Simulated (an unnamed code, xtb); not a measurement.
**Two isomers of FGeH3OSi**

Structure a is `F[SiH2][O][GeH]`, a singlet and structure b is `[F][Ge][O][SiH3]`, a singlet. Both are isolated molecules in the gas phase, relaxed with PBE0-D4/def2-SVP; the shapes shown needn't be the lowest conformers.

a (Å):

```yaml
atoms:
  - { symbol: F, position_ang: [0.2480, 2.9864, -0.4441] }
  - { symbol: Ge, position_ang: [3.1896, 0.7549, -0.7392] }
  - { symbol: O, position_ang: [1.5436, 0.6790, -0.0215] }
  - { symbol: Si, position_ang: [0.1427, 1.5096, 0.2167] }
  - { symbol: H, position_ang: [-0.9747, 0.7984, -0.4561] }
  - { symbol: H, position_ang: [-0.0853, 1.6881, 1.6737] }
  - { symbol: H, position_ang: [3.0499, 2.2561, -1.3080] }
```

b (Å):

```xyz
7

F     0.8879   -1.5211    1.5771
Ge   -0.3498   -2.2479    0.5464
O    -0.6772   -0.7965   -0.4166
Si   -0.0752    0.7713   -0.4251
H    -0.7844    1.5170   -1.5032
H    -0.3298    1.4390    0.8847
H     1.3897    0.7701   -0.7089
```

**Question.** Estimate E(b) − E(a) at the level CCSD(T)/def2-SVP + ΔMP2/def2-TZVPP.

**Answer.** Too close to call at this level: CCSD(T)/def2-SVP + ΔMP2/def2-TZVPP gives E(b) − E(a) = +3.80 kJ/mol.

How the difference moves with the method:

| level | geometry | E(b) − E(a) (kJ/mol) | departure from the last row (kJ/mol) | job, with rough time for the two |
| --- | --- | --- | --- | --- |
| PBE0-D4/def2-SVP | PBE0-D4/def2-SVP | −11.93 | −15.73 | optimisation, 26 s |
| HF/def2-SVP | PBE0-D4/def2-SVP | +3.93 | +0.12 | part of the CCSD(T) run |
| MP2/def2-SVP | PBE0-D4/def2-SVP | −10.65 | −14.45 | part of the CCSD(T) run |
| CCSD(T)/def2-SVP | PBE0-D4/def2-SVP | −8.03 | −11.83 | single point |
| CCSD(T)/def2-SVP + ΔMP2/def2-TZVPP | PBE0-D4/def2-SVP | +3.80 |  | single point, 15 s |

As drawn, b has 1 F–Ge, 1 Si–H in place of 1 F–Si, 1 Ge–H.

The largest departure from CCSD(T)/def2-SVP + ΔMP2/def2-TZVPP is that of PBE0-D4/def2-SVP, 15.73 kJ/mol. Levels run at GFN2-xTB geometries aren't shown. The last row adds to CCSD(T) the change of the MP2 difference between the two basis sets, here +11.83 kJ/mol.

With harmonic frequencies from PBE0-D4/def2-SVP (ideal gas, rigid rotor, one conformer each, 298.15 K, 1 atm): on the last row, ΔE + ΔZPE = +5.26 kJ/mol. A mode under 50 cm⁻¹ makes harmonic enthalpies and free energies unreliable, so none is given.

The correlated steps freeze 16 core orbitals; the filled d shell of Ge is correlated, in a basis made for valence electrons. Programs: unnamed code; the last row on 2 threads of Intel(R) Xeon(R) 6975P-C (Granite Rapids) on a shared host.
